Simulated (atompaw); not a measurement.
Plane-wave convergence, PAW (atompaw) potential for Cm

atompaw 4.2.0.5 input, output lines left out:

```
Cm 96
LDA-PW scalarrelativistic loggrid 2001 logderivrange -6 5 276
7 7 6 5 0 0
7 0 1.75
7 1 0.25
6 2 1
5 3 7
0 0 0
c
c
c
c
c
v
v
c
c
c
c
v
v
c
c
c
v
c
v
3
3.00 2.50 2.90 2.95
n
n
y
4.55
n
y
1.8
n
custom polynom2 7 10 vanderbiltortho besselshape
4 0.5 troulliermartins
2.45
3.00
2.65
3.00
2.55
3.00
1.50
1.50
```

The pseudo-atom Hamiltonian at the reference potential is diagonalised in spherical Bessel functions j_l(qr) that vanish at 20 bohr, with q² up to the cutoff. All-electron valence levels (Ry): 6s -4.1673, 7s -0.3655, 6p -1.9489, 7p -0.1023, 6d -0.1836, 5f -0.5390.

Task: How do the lowest levels (Ry) of each channel move with the cutoff, and are there ghosts?

Result:

```
cutoff (Ry)     s #1     s #2     p #1     p #2    p #3     d #1     f #1  Σ f·Δε (mRy)
          8  -4.1467  -0.3653  -1.9016  -0.1014  0.0383  -0.1480   0.0860        4718.7
         25  -4.1666  -0.3655  -1.9475  -0.1022  0.0381  -0.1817  -0.4517         604.8
         50  -4.1672  -0.3655  -1.9486  -0.1022  0.0381  -0.1835  -0.4986         267.5
        100  -4.1673  -0.3655  -1.9488  -0.1022  0.0381  -0.1836  -0.5091         192.1
        180  -4.1673  -0.3655  -1.9489  -0.1022  0.0381  -0.1836  -0.5222         100.7
        400  -4.1673  -0.3655  -1.9489  -0.1022  0.0381  -0.1836  -0.5365           0.0
```

Result: no extra level below or beside the all-electron valence levels (s, p, d, f tested); 10 mRy is reached at over 300 Ry and 1 mRy at over 300 Ry.

Time and hardware: the atompaw run behind this took 11 s on one thread (processor not recorded).
